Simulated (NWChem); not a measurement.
|  | SMILES | formula | geometry optimised at |
|---|---|---|---|
| A | Fc1coc(F)c1 | C4H2F2O | PBE0/def2-SVP |
| B | C=C[Si@@H](C)F | C3H7FSi | PBE0/def2-SVP |
| C | S[Si](O)(C)O | CH6O2SSi | B3LYP/6-31G* (spherical d) |
| D | C(CC(F)=C)#C | C5H5F | PBE0/def2-SVP |

Q: Rank by dipole moment, lowest first, as NWChem gives it at PW91/6-31G*. Flexible species stand in one conformer each, which need not be the lowest.

A: A (0.13 D), C (0.91 D), D (1.17 D), B (1.70 D)
